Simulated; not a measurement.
Sb22+, configuration [Ar] 3d10 4s1 (the NIST ground configuration). Calculated with a radial shooting solver on a logarithmic mesh with Libxc functionals: Dirac Kohn-Sham, PBEsol, spin-unpolarised, spherical densities, point nucleus.

Unscreened Slater integrals over Kohn-Sham orbitals (eV). Large and small components are both included. Empty in this configuration: 4p1/2.

integral          value
F0(4s1/2,4s1/2)  35.608
F0(4s1/2,3d5/2)  44.770
G2(4s1/2,3d5/2)  4.2227
F0(4s1/2,3d3/2)  44.853
G2(4s1/2,3d3/2)  4.1914
F0(4s1/2,3p3/2)  44.121
G1(4s1/2,3p3/2)  4.3482
F0(4s1/2,4p1/2)  35.395
G1(4s1/2,4p1/2)  24.028
F0(3d5/2,3d5/2)  82.782
F2(3d5/2,3d5/2)  41.750
F4(3d5/2,3d5/2)  26.753
F0(3d5/2,3d3/2)  83.244
F2(3d5/2,3d3/2)  41.914
G2(3d5/2,3d3/2)  41.628
G4(3d5/2,3d3/2)  26.670
F0(3d5/2,3p3/2)  78.002
F2(3d5/2,3p3/2)  37.662
G1(3d5/2,3p3/2)  42.172
G3(3d5/2,3p3/2)  27.458
F0(3d5/2,4p1/2)  44.549
G3(3d5/2,4p1/2)  4.2166
F0(3d3/2,3d3/2)  83.717
F2(3d3/2,3d3/2)  42.088
F0(3d3/2,3p3/2)  78.373
F2(3d3/2,3p3/2)  37.650
G1(3d3/2,3p3/2)  41.910
G3(3d3/2,3p3/2)  27.290
F0(3d3/2,4p1/2)  44.638
G1(3d3/2,4p1/2)  4.2106
F0(3p3/2,3p3/2)  75.126
F2(3p3/2,3p3/2)  37.835
F0(3p3/2,4p1/2)  43.889
G2(3p3/2,4p1/2)  4.3191
F0(4p1/2,4p1/2)  35.200

Run time: the run behind this took 0.15 s on one thread of Arm Neoverse N1. The host was shared, so the time is rough.
